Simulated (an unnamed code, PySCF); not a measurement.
Sm(NC)3 in two programs

Sm(NC)3 (singlet in the valence; each metal's 4f electrons, 5 of them, lie in its core potential, out of spins and levels), relaxed with PySCF 2.14.0, RKS PBE0, Sm lcecp-1-SVP with ECP51, N def2-SVP, C def2-SVP; non-relativistic Hamiltonian with scalar-relativistic core potentials where named; density fitting; no spin-orbit coupling:

```xyz
7

Sm    0.0000    0.0000    0.0000
N     2.2506    0.0000    0.0000
C     3.4376    0.0000    0.0000
N    -1.1253    1.9490    0.0000
C    -1.7188    2.9771    0.0000
N    -1.1253   -1.9490    0.0000
C    -1.7188   -2.9771    0.0000
```

There the HOMO–LUMO gap is 5.21 eV. The 4f levels lie in the core potential and are missing.

The same geometry by the unnamed code (PBE, PAW with the 4f shell of lanthanides and the 5f shell of actinides in the valence, a periodic box with 9 Å of vacuum; gaps over both spins; site moments in spheres, but by Gaussian weights under spin-orbit coupling, so that the two can't be compared; unpaired electrons at the start: 5, along z under spin-orbit coupling; the open shells may stand above their lowest state):

```csv
spin-orbit coupling,U on f (eV),gap (eV),spin moment on Sm1 (μB),orbital moment of its f shell (μB),largest force component (eV/Å)
without,0,0.06,5.10,–,0.48
```

Question: What does the run with spin-orbit coupling and with U = 0 eV give?

Answer: gap (eV): 0.13, spin moment on Sm1 (μB): 4.96, orbital moment of its f shell (μB): 2.01, largest force component (eV/Å): 0.34. It took 3.8 min on 2 threads of Arm Neoverse N1, on a shared host, peak memory 3.1 GiB.

Semilocal functionals tend to give orbital moments well under those of Hund's rules.

Without U the plane-wave gap ends on 4f levels, which the Gaussian run lacks; U moves filled and empty 4f levels apart, though the lowest empty ones can remain 4f.

The spin-orbit runs use fully relativistic datasets of their own, so changes of a few hundredths of an eV needn't come from the coupling.

A frequency check found unstable modes (1, the lowest at -20 cm⁻¹), so the relaxed geometry is a saddle point, or these are noise. An lcecp potential fixes the number of 4f electrons, so in runs with it no electron can move into or out of that shell.
